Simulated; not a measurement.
Results of a calculation; reference values are marked as such.
Neutral livermorium, configuration [Rn] 5f14 6d10 7s2 7p4 (a chosen configuration; the ground configuration is not known).

Level of theory: Dirac Kohn-Sham, PBE, spin-unpolarised, spherical densities, finite nucleus; open shells fill j = l - 1/2 first; Fermi nuclear charge, rms radius 6.12 fm (estimated from 0.836 A^(1/3) + 0.57 fm) (a radial shooting solver on a logarithmic mesh with Libxc functionals).

Energy parts (Ry):
part                        energy
total                 -104478.8165
kinetic                155823.6552
electron-nucleus      -295486.8500
Hartree                 36698.3601
exchange-correlation    -1513.9819

Orbitals (lengths in bohr, moments of r in powers of bohr):
| orbital | occ. | eigenvalue (Ry) | <1/r> | small-component weight |
|---|---|---|---|---|
| 1s1/2 | 2 | -15506.69 | 204.4 | 2.26e-01 |
| 2s1/2 | 2 | -3208.097 | 55.60 | 5.63e-02 |
| 2p1/2 | 2 | -3139.951 | 57.02 | 5.73e-02 |
| 2p3/2 | 4 | -2161.065 | 30.00 | 4.19e-02 |
| 3s1/2 | 2 | -867.2372 | 19.22 | 1.98e-02 |
| 3p1/2 | 2 | -831.0184 | 19.46 | 2.00e-02 |
| 3p3/2 | 4 | -592.8415 | 12.29 | 1.54e-02 |
| 3d3/2 | 4 | -533.3502 | 12.19 | 1.53e-02 |
| 3d5/2 | 6 | -494.6553 | 11.21 | 1.44e-02 |
| 4s1/2 | 2 | -252.5944 | 8.117 | 7.80e-03 |
| 4p1/2 | 2 | -234.1779 | 8.097 | 7.76e-03 |
| 4p3/2 | 4 | -165.5060 | 5.671 | 5.99e-03 |
| 4d3/2 | 4 | -136.3215 | 5.504 | 5.75e-03 |
| 4d5/2 | 6 | -125.7015 | 5.154 | 5.41e-03 |
| 4f5/2 | 6 | -87.51599 | 4.946 | 5.05e-03 |
| 4f7/2 | 8 | -84.35482 | 4.816 | 4.90e-03 |
| 5s1/2 | 2 | -68.21419 | 3.751 | 3.02e-03 |
| 5p1/2 | 2 | -59.72204 | 3.667 | 2.92e-03 |
| 5p3/2 | 4 | -39.55174 | 2.730 | 2.19e-03 |
| 5d3/2 | 4 | -27.04380 | 2.532 | 1.95e-03 |
| 5d5/2 | 6 | -24.26686 | 2.387 | 1.81e-03 |
| 5f5/2 | 6 | -9.33514 | 2.045 | 1.38e-03 |
| 5f7/2 | 8 | -8.70847 | 1.991 | 1.33e-03 |
| 6s1/2 | 2 | -13.75093 | 1.701 | 9.58e-04 |
| 6p1/2 | 2 | -10.50546 | 1.598 | 8.63e-04 |
| 6p3/2 | 4 | -5.90039 | 1.196 | 5.72e-04 |
| 6d3/2 | 4 | -2.05513 | 0.9574 | 3.76e-04 |
| 6d5/2 | 6 | -1.64810 | 0.8889 | 3.29e-04 |
| 7s1/2 | 2 | -1.47635 | 0.6607 | 1.80e-04 |
| 7p1/2 | 2 | -0.71485 | 0.5476 | 1.23e-04 |
| 7p3/2 | 2 | -0.26333 | 0.3651 | 5.29e-05 |

The highest occupied level is 7p3/2 at -3.583 eV. The density falls to 0.001 e/bohr^3 at r = 4.84 bohr. Summed over all electrons, <r^2> = 95.90 bohr^2, which gives a Langevin (diamagnetic) susceptibility term of -76 x 10^-6 cm^3/mol. The electron density at the nucleus is 5.052e+07 e/bohr^3.

Run time: the run behind this took 0.18 s of wall time on one thread (processor not recorded).
